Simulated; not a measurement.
Er(fmdH)3 (C₃H₉ErN₆). Total charge 0; quartet. Geometry r2SCAN-D4/def2-SVP; atoms count from 1.

```csv
atom,x (Å),y (Å),z (Å)
Er1,-0.026,-0.010,0.022
N2,-1.254,-0.989,-1.704
C3,-0.297,-1.876,-1.943
N4,0.780,-1.847,-1.170
H5,-2.043,-1.037,-2.338
H6,-0.392,-2.614,-2.769
H7,1.480,-2.545,-1.395
N8,-1.686,0.933,1.365
C9,-1.574,-0.034,2.265
N10,-0.698,-1.000,2.025
H11,-2.366,1.649,1.593
H12,-2.191,-0.033,3.189
H13,-0.643,-1.712,2.745
N14,0.782,1.885,-1.075
C15,1.874,1.910,-0.323
N16,1.998,0.986,0.620
H17,0.734,2.617,-1.775
H18,2.661,2.678,-0.481
H19,2.863,1.036,1.148
```

In the def2 sets Er takes a core potential; there is no spin–orbit coupling. With an open 4f shell the SCF may have ended on a state above the lowest. No other spin state of charge 0 was run.

(1) Estimate the Mulliken populations from the PBE0/def2-TZVP orbitals of the program.

(2) Where does the spin sit?

(3) And the Mayer bond orders between bonded heavy atoms (over 0.3)?

## Answers

(1) 
| atom | charge (e) | spin (α − β) | d electrons |
| --- | --- | --- | --- |
| Er1 | 1.55 | 3.01 | 10.75 |
| N2 | -0.62 | 0.00 | – |
| C3 | 0.22 | 0.00 | – |
| N4 | -0.62 | 0.00 | – |
| H5 | 0.21 | 0.00 | – |
| H6 | 0.10 | 0.00 | – |
| H7 | 0.21 | 0.00 | – |
| N8 | -0.62 | 0.00 | – |
| C9 | 0.22 | 0.00 | – |
| N10 | -0.62 | 0.00 | – |
| H11 | 0.21 | 0.00 | – |
| H12 | 0.10 | 0.00 | – |
| H13 | 0.21 | 0.00 | – |
| N14 | -0.62 | 0.00 | – |
| C15 | 0.22 | 0.00 | – |
| N16 | -0.62 | 0.00 | – |
| H17 | 0.21 | 0.00 | – |
| H18 | 0.10 | 0.00 | – |
| H19 | 0.21 | 0.00 | – |
Mulliken values and Mayer orders depend strongly on the basis.

(2) Summed by element: Er 3.01, N 0.00, C -0.01, H 0.00, of 3 unpaired in all. Largest on single atoms: Er1 3.01, C9 0.00, C3 0.00.

(3) Er1–N2 0.39 (2.33 Å); Er1–N4 0.39 (2.33 Å); Er1–N8 0.39 (2.33 Å); Er1–N10 0.39 (2.33 Å); Er1–N14 0.39 (2.33 Å); Er1–N16 0.39 (2.33 Å); N2–C3 1.45 (1.33 Å); C3–N4 1.45 (1.33 Å); N8–C9 1.45 (1.33 Å); C9–N10 1.45 (1.33 Å); N14–C15 1.45 (1.33 Å); C15–N16 1.45 (1.33 Å).
